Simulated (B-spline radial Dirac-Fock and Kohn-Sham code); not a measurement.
**At⁺: non-radiative channels of the N1 vacancy**

System: At⁺, configuration [Xe] 4f14 5d10 6s2 6p4.

Calculated with a radial B-spline solver, using a relativistic independent-particle model: LDA orbitals of the hole state, radiative multipoles to third order, Auger rates from the Coulomb interaction with a continuum orbital, Dirac-Fock energies. Kinetic energies are configuration averages from the vacuum level; the two-hole energies are estimated from single-hole states.

```
transition  kinetic energy (eV)  width (meV)  share (%)
   N1-N3N6                31.25          239        1.8
   N1-N3N7                38.46          564        4.2
   N1-N3O1                48.76          854        6.3
   N1-N2O4                64.45         1100        8.2
   N1-N2O5                68.54         1750       13.0
   N1-N2P1                94.99          136        1.0
   N1-N3O2                101.4          996        7.4
   N1-N3O3                    –         1010        7.5
   N1-N3O4                211.5          849        6.3
   N1-N3O5                215.9         1060        7.8
   N1-N3P1                242.2          130        1.0
   N1-N4O1                275.6          305        2.3
   N1-N5N7                294.4          131        1.0
   N1-N5O1                303.1          430        3.2
   N1-N5O2                355.8          170        1.3
   N1-N4O3                    –          126        0.9
   N1-N5O3                    –          142        1.1
   N1-N6N6                584.5          158        1.2
   N1-N6N7                589.9          308        2.3
   N1-N7N7                597.1          261        1.9
   N1-N6O1                601.3          352        2.6
   N1-N7O1                607.6          457        3.4
   N1-N6O3                    –          191        1.4
   N1-N7O3                    –          205        1.5
```

A dash stands for an energy that rests on an unreliable hole state.

Coster-Kronig rates are the weakest part of this model and often come out 1.5 to 2.5 times too large. The listed channels hold 88 % of the non-radiative rate. Summed by principal shells, of 13.5 eV in all: NNO 77.1 %, NNN 14.5 %, NNP 6.3 %, NOO 1.9 %, NOP 0.3 %.
